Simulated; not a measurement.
The einsteinium ion Es3+, 96 electrons, occupied as [Rn] 5f10. Calculated with a radial shooting solver on a logarithmic mesh with Libxc functionals: scalar-relativistic Kohn-Sham, SCAN, spin-polarised, spherical densities, finite nucleus; open shells are filled with parallel spins first (spin-orbit coupling, left out, can overturn this in heavy ions); meta-GGA in the generalised Kohn-Sham scheme; Fermi nuclear charge, rms radius 5.85 fm (estimated from 0.836 A^(1/3) + 0.57 fm).

Normalised radial functions P(r) = r R(r), r in bohr:

```
   r/bohr * 5d down, o 6p up (the largest magnitude, 1.34, reaches the edge; | marks zero, & curves that meet)
 0.001227                             &
 0.001417                             &
 0.001636                             &
 0.001889                             &
   0.0022                             &
  0.00254                             &
 0.002934                             &
 0.003388                             &
 0.003944                             &
 0.004555                             *o
 0.005261                             *o
 0.006075                             *o
 0.007073                             *o
 0.008168                             *o
 0.009433                             * o
  0.01089                             * o
  0.01268                             |*o
  0.01465                             |* o
  0.01692                             |* o
  0.01954                             | *o
  0.02274                             | *o
  0.02627                             |  *o
  0.03033                             |  o*
  0.03503                             |  o *
  0.04078                             | o   *
   0.0471                             |o      *
  0.05439                             o        *
  0.06282                           o |         *
  0.07313                          o  |          *
  0.08446                         o   |          *
  0.09754                        o    |         *
   0.1126                         o   |      *
   0.1311                          o  |  *
   0.1514                          *  o
   0.1749                     *       |  o
    0.202                *            |    o
   0.2352              *              |      o
   0.2716              *              |     o
   0.3136                   *         |  o
   0.3622                          * o|
   0.4217                       o     |      *
    0.487                    o        |               *
   0.5624                   o         |                      *
   0.6495                      o      |                          *
   0.7562                            o|                          *
   0.8733                             |     o                *
    1.009                             |           o     *
    1.165                             |           *    o
    1.356                             |      *           o
    1.566                             |   *             o
    1.808                             | *             o
    2.089                             |*          o
    2.431                             *       o
    2.808                             *    o
    3.243                             *  o
    3.745                             *o
     4.36                             &
    5.035                             &
```

5d down: eigenvalue -162.15 eV, 2 radial nodes at r = 0.141, 0.379 bohr, <r> = 0.756 bohr, 90 % of the charge inside 1.10 bohr. 6p up: eigenvalue -53.095 eV, 4 radial nodes at r = 0.0539, 0.153, 0.348, 0.773 bohr, <r> = 1.57 bohr, 90 % of the charge inside 2.26 bohr.

The run behind this took 0.39 s of wall time on one thread (processor not recorded).
